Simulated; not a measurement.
CH$_{4}$ClInO, singlet: a nudged elastic band.

Input (in.yaml):

```yaml
crystal:
  periodic: [false, false, false]
  atoms:
    - {symbol: In, position_ang: [-0.233891, -0.128710, 0.568854]}
    - {symbol: O, position_ang: [-0.822735, -1.981685, 0.911475]}
    - {symbol: C, position_ang: [0.595345, 0.652446, -1.219620]}
    - {symbol: H, position_ang: [0.702401, -0.141880, -1.956249]}
    - {symbol: Cl, position_ang: [-0.581685, 1.164913, 2.493716]}
    - {symbol: H, position_ang: [-1.163878, -2.085170, 1.803835]}
    - {symbol: H, position_ang: [-0.063718, 1.430198, -1.604521]}
    - {symbol: H, position_ang: [1.568162, 1.089789, -0.997489]}
basis:
  gaussian: {orbitals: def2-SVP}
hamiltonian: {xc: pbe0, dispersion: d4}
neb:
  images: 5
  climbing: true
  max_iterations: 40
  initial_path: idpp
  final_atoms:
    - {symbol: In, position_ang: [0.099260, 0.912139, 0.712582]}
    - {symbol: O, position_ang: [-0.017699, -1.516897, 0.524865]}
    - {symbol: C, position_ang: [0.325894, 0.858942, -1.311463]}
    - {symbol: H, position_ang: [-0.262711, -1.451106, -0.410879]}
    - {symbol: Cl, position_ang: [-1.043753, 0.898074, 2.738971]}
    - {symbol: H, position_ang: [-0.739238, -1.958470, 0.983575]}
    - {symbol: H, position_ang: [0.342132, 1.873275, -1.723393]}
    - {symbol: H, position_ang: [1.296115, 0.383944, -1.514259]}
```

Launched with

```bash
dft run in.yaml --threads 4 --pin off --events-out ev --progress --plain --max-ram 9574MiB
```

What the program printed:

```
Functional definition: PBE0
  name "PBE0"
  cite "Adamo & Barone, J. Chem. Phys. 110, 6158 (1999) doi:10.1063/1.478522"
  cite "Perdew, Burke & Ernzerhof, Phys. Rev. Lett. 77, 3865 (1996) doi:10.1103/PhysRevLett.77.3865"
  parent pbe
  parameter a = 0.25
  parameter kappa = 0.804
  parameter beta = 0.06672455060314922
  exchange = (1 - a)*pbe_x(kappa = kappa, mu = beta*pi^2/3) + a*exact_x
  correlation = pbe_c(beta = beta)
1057 factors; integrals over basis functions are off by at most 3.1e-4 eV
mean field evaluation 1: about -20823.8727 eV, gradient 6.7e1 eV
mean field evaluation 2: about -20790.1863 eV, gradient 1.4e2 eV
mean field evaluation 4: about -20833.2836 eV, gradient 7.6e0 eV
mean field evaluation 8: about -20833.4527 eV, gradient 4.9e-1 eV
mean field evaluation 16: about -20833.4534 eV, gradient 3.6e-5 eV
mean field -20833.45336338 eV, -765.6152896823 hartree, gradient 3.6e-5 eV, S^2 0.000000; 0 other end points of the search recorded, 0 dependent functions left out
the calculation of the forces begins
reference -20833.45339915 eV, -765.6152909967 hartree; 28, 28 occupied and 64, 64 virtual orbitals, 1057 factors
1060 factors; integrals over basis functions are off by at most 1.2e-3 eV
mean field evaluation 32: about -20831.2134 eV, gradient 2.6e-4 eV
mean field -20831.21344399 eV, -765.5329741631 hartree, gradient 2.6e-5 eV, S^2 0.000000; 0 other end points of the search recorded, 0 dependent functions left out
the calculation of the forces begins
reference -20831.21347556 eV, -765.5329753233 hartree; 28, 28 occupied and 64, 64 virtual orbitals, 1060 factors
WARN: NEB end point (image 0): max|allowed force component| = 2.928e-1 eV/Å (the criterion of neb.relax_end_points is 1.000e-2). That is over neb.f_tol: it is no minimum, so the barrier can be far off. Relax it first
WARN: NEB end point (image 6): max|allowed force component| = 3.725e-1 eV/Å (the criterion of neb.relax_end_points is 1.000e-2). That is over neb.f_tol: it is no minimum, so the barrier can be far off. Relax it first
1057 factors; integrals over basis functions are off by at most 7.8e-4 eV
mean field -20832.63493801 eV, -765.5852131047 hartree, gradient 8.3e-5 eV, S^2 0.000000; 0 other end points of the search recorded, 0 dependent functions left out
the calculation of the forces begins
reference -20832.63497304 eV, -765.5852143919 hartree; 28, 28 occupied and 64, 64 virtual orbitals, 1057 factors
1057 factors; integrals over basis functions are off by at most 1.3e-3 eV
mean field evaluation 64: about -20830.9408 eV, gradient 1.5e-3 eV
mean field -20830.94078321 eV, -765.5229540640 hartree, gradient 2.7e-5 eV, S^2 0.000000; 0 other end points of the search recorded, 0 dependent functions left out
the calculation of the forces begins
reference -20830.94081782 eV, -765.5229553359 hartree; 28, 28 occupied and 64, 64 virtual orbitals, 1057 factors
1057 factors; integrals over basis functions are off by at most 5.0e-4 eV
mean field -20829.22962482 eV, -765.4600701533 hartree, gradient 5.0e-5 eV, S^2 0.000000; 0 other end points of the search recorded, 0 dependent functions left out
the calculation of the forces begins
reference -20829.22965945 eV, -765.4600714259 hartree; 28, 28 occupied and 64, 64 virtual orbitals, 1057 factors
1057 factors; integrals over basis functions are off by at most 6.6e-4 eV
mean field evaluation 96: about -20828.3140 eV, gradient 7.5e-2 eV
mean field -20828.31405411 eV, -765.4264235501 hartree, gradient 2.1e-5 eV, S^2 0.000000; 0 other end points of the search recorded, 0 dependent functions left out
the calculation of the forces begins
reference -20828.31408773 eV, -765.4264247858 hartree; 28, 28 occupied and 64, 64 virtual orbitals, 1057 factors
1058 factors; integrals over basis functions are off by at most 1.3e-3 eV
mean field -20829.18832401 eV, -765.4585523765 hartree, gradient 2.8e-5 eV, S^2 0.000000; 0 other end points of the search recorded, 0 dependent functions left out
the calculation of the forces begins
reference -20829.18835623 eV, -765.4585535604 hartree; 28, 28 occupied and 64, 64 virtual orbitals, 1058 factors
NEB iter   1: max|band force component| = 3.969e0 eV/Å  barrier→ = 5.1204 eV  barrier← = 2.8939 eV  Δτ_max = 0.2000 Å  (194 SCF iters)
NEB iter   2: max|band force component| = 3.635e0 eV/Å  barrier→ = 3.8185 eV  barrier← = 1.5921 eV  Δτ_max = 0.2000 Å  (159 SCF iters)
NEB iter   3: max|band force component| = 8.143e0 eV/Å  barrier→ = 2.6848 eV  barrier← = 0.4584 eV  Δτ_max = 0.1013 Å  (152 SCF iters)
NEB iter   4: max|band force component| = 2.136e0 eV/Å  barrier→ = 2.4471 eV  barrier← = 0.2207 eV  Δτ_max = 0.2000 Å  (154 SCF iters)
NEB iter   5: max|band force component| = 1.617e0 eV/Å  barrier→ = 2.2927 eV  barrier← = 0.0662 eV  Δτ_max = 0.1371 Å  (153 SCF iters)
NEB iter   6: max|band force component| = 6.114e-1 eV/Å  barrier→ = 2.2592 eV  barrier← = 0.0327 eV  Δτ_max = 0.1334 Å  (156 SCF iters)
NEB iter   7: max|band force component| = 5.575e-1 eV/Å  barrier→ = 2.2536 eV  barrier← = 0.0272 eV  Δτ_max = 0.1182 Å  (155 SCF iters)
NEB iter   8: max|band force component| = 7.755e-1 eV/Å  barrier→ = 2.2791 eV  barrier← = 0.0527 eV  Δτ_max = 0.0570 Å  (154 SCF iters)
NEB iter   9: max|band force component| = 1.694e-1 eV/Å  barrier→ = 2.2338 eV  barrier← = 0.0074 eV  CI = image 5  Δτ_max = 0.1146 Å  (150 SCF iters)
NEB iter  10: max|band force component| = 2.688e-1 eV/Å  barrier→ = 2.2559 eV  barrier← = 0.0295 eV  CI = image 5  Δτ_max = 0.0580 Å  (149 SCF iters)
NEB iter  11: max|band force component| = 2.592e-1 eV/Å  barrier→ = 2.2628 eV  barrier← = 0.0363 eV  CI = image 5  Δτ_max = 0.1150 Å  (157 SCF iters)
NEB iter  12: max|band force component| = 2.048e-1 eV/Å  barrier→ = 2.2709 eV  barrier← = 0.0445 eV  CI = image 5  Δτ_max = 0.1600 Å  (151 SCF iters)
NEB iter  13: max|band force component| = 4.625e-1 eV/Å  barrier→ = 2.2868 eV  barrier← = 0.0603 eV  CI = image 5  Δτ_max = 0.0571 Å  (148 SCF iters)
NEB iter  14: max|band force component| = 3.094e-1 eV/Å  barrier→ = 2.2822 eV  barrier← = 0.0558 eV  CI = image 5  Δτ_max = 0.0802 Å  (155 SCF iters)
NEB iter  15: max|band force component| = 4.160e-1 eV/Å  barrier→ = 2.2817 eV  barrier← = 0.0553 eV  CI = image 5  Δτ_max = 0.0799 Å  (152 SCF iters)
NEB iter  16: max|band force component| = 2.078e-1 eV/Å  barrier→ = 2.2798 eV  barrier← = 0.0534 eV  CI = image 5  Δτ_max = 0.0422 Å  (152 SCF iters)
NEB iter  17: max|band force component| = 1.931e-1 eV/Å  barrier→ = 2.2833 eV  barrier← = 0.0569 eV  CI = image 5  Δτ_max = 0.0897 Å  (157 SCF iters)
NEB iter  18: max|band force component| = 2.618e-1 eV/Å  barrier→ = 2.3060 eV  barrier← = 0.0796 eV  CI = image 5  Δτ_max = 0.0449 Å  (155 SCF iters)
NEB iter  19: max|band force component| = 1.769e-1 eV/Å  barrier→ = 2.3053 eV  barrier← = 0.0789 eV  CI = image 5  Δτ_max = 0.0903 Å  (149 SCF iters)
NEB iter  20: max|band force component| = 1.618e-1 eV/Å  barrier→ = 2.2906 eV  barrier← = 0.0641 eV  CI = image 5  Δτ_max = 0.0660 Å  (151 SCF iters)
NEB iter  21: max|band force component| = 1.707e-1 eV/Å  barrier→ = 2.2950 eV  barrier← = 0.0686 eV  CI = image 5  Δτ_max = 0.0334 Å  (156 SCF iters)
NEB iter  22: max|band force component| = 1.308e-1 eV/Å  barrier→ = 2.2926 eV  barrier← = 0.0662 eV  CI = image 5  Δτ_max = 0.0146 Å  (158 SCF iters)
NEB iter  23: max|band force component| = 4.321e-2 eV/Å  barrier→ = 2.2924 eV  barrier← = 0.0659 eV  CI = image 5  CI's point: of a kind that is not told: the force calls were inconclusive, a negative curvature could not be distinguished from the path's own, the only one lies far off the path, or fixed occupations may fill a level only in part  Δτ_max = 0.0000 Å  (1683 SCF iters)
Total energy: -20831.28676015 eV, -765.5356684823 hartree
Atom 0 at    -0.213095     0.837207     0.836223 Å, force    -0.011948     0.011292    -0.004724 eV/Å
Atom 1 at     0.112378    -1.376599     0.483840 Å, force     0.020628    -0.004373     0.021772 eV/Å
Atom 2 at     0.308452     0.546050    -1.204038 Å, force     0.003340     0.002408     0.042612 eV/Å
Atom 3 at     0.252033    -0.906415    -0.506125 Å, force    -0.007727    -0.018192    -0.039472 eV/Å
Atom 4 at    -0.841290     1.022210     3.087157 Å, force     0.001065     0.001159    -0.003343 eV/Å
Atom 5 at    -0.319404    -2.237313     0.516353 Å, force    -0.005705     0.013689    -0.009313 eV/Å
Atom 6 at    -0.517952     0.976560    -1.801609 Å, force    -0.001636    -0.002487     0.001661 eV/Å
Atom 7 at     1.218878     1.138200    -1.411801 Å, force     0.001983    -0.003496    -0.009193 eV/Å
Dipole moment:    -0.124356    -0.076859    -0.201211 e Å

[the SCF lines of later steps are left out]
```

The lines “mean field evaluation” count trial sets of orbitals through the whole run, from several starts and some on an approximate energy, so they need not fall steadily or lie above the final value.

The run took about 3.8 min on 4 CPU threads of an Arm Neoverse V1 (shared host).
